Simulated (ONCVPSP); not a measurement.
**Before and after: ONCV potential for Po**

ONCVPSP 4.0.1 input, shortened (lines: element, Z, core and valence counts, functional; n l f; lmax; l rc ep ncon nbas qcut; lloc lpopt rc5 dvloc0; l nproj debl; icmod fcfact rcfact), LDA (Perdew-Wang 92), non-relativistic:

```
  Po 84.00   10    5  -001012      upf
    1    0    2.00
    2    0    2.00
    2    1    6.00
    3    0    2.00
    3    1    6.00
    3    2   10.00
    4    0    2.00
    4    1    6.00
    4    2   10.00
    4    3   14.00
    5    0    2.00
    5    1    6.00
    5    2   10.00
    6    0    2.00
    6    1    4.00
    2
    0    1.30    0.00    4    7    7.40
    1    1.65    0.00    4    7    9.50
    2    1.10    0.00    3    8    9.80
    4    5    0.80    0.00
    0    2    1.40
    1    2    0.40
    2    2    0.50
    0    0.00    0.00
```

In the d channel the program set the typed energies aside and used -1.386, 0.250 Ha.

Change: s: qcut 5.5.

Cutoffs: the cutoffs (Ha) at which the residual kinetic energy of the hardest occupied pseudo-wave falls to 1 and 0.1 mHa per electron; they do not see the model core or the augmentation charge, which bear on the density cutoff. Errors are all-electron minus pseudo energies relative to the spin-unpolarised reference configuration.

Question: How do hardness, ghosts and transferability respond?

Answer: The potential gets harder (33 Ha and 72 Ha → 70 Ha and 88 Ha); both files keep a bound ghost (s); of the 4 tests that both files solve, the error grows in 0 and shrinks in 1 by more than 15 % and 0.3 meV (median size 0.2 → 0.1 meV).

| quantity | base | changed |
| --- | --- | --- |
| cutoff, loose | 33 Ha | 70 Ha |
| cutoff, tight | 72 Ha | 88 Ha |
| loose cutoff by channel | s 33 Ha, p 18 Ha, d 27 Ha | s 70 Ha, p 18 Ha, d 27 Ha |
| bound ghosts | s | s |
| GHOST(+) flags under 300 eV | p at 127.1 eV | p at 127.1 eV |
| error for 5s2 5p6 5d10 6s2 6p3, meV [ΔE 9.48 eV] | 0.0 | 0.0 |
| error for 5s2 5p6 5d10 6s2 6p2, meV [ΔE 26.64 eV] | -0.4 | -0.2 |
| error for 5s2 5p6 5d10 6s2 6p1, meV [ΔE 52.17 eV] | -1.7 | -1.1 |
| error for 5s2 5p6 5d10 6s2 6p3.5, meV [ΔE 3.83 eV] | 0.0 | 0.0 |
| s: phases at 1.32 bohr within 0.05 rad from the reference energy up to (Ha; the scan ends near 5) | to the end of the scan | to the end of the scan |
| p: phases at 1.68 bohr within 0.05 rad from the reference energy up to (Ha; the scan ends near 5) | 4.2 | 4.2 |
| d: phases at 1.12 bohr within 0.05 rad from the reference energy up to (Ha; the scan ends near 5) | to the end of the scan | to the end of the scan |

 A true bound ghost makes a file unfit for plane-wave use even where its test errors are small: the radial tests pick states by their node count and pass the ghost by.

The phases are scanned on a grid, which can step over a narrow ghost, so a range of agreement may be shorter than given.

Run times: two timed runs behind this took 4.9 s of wall time each, on one thread (processor not recorded).
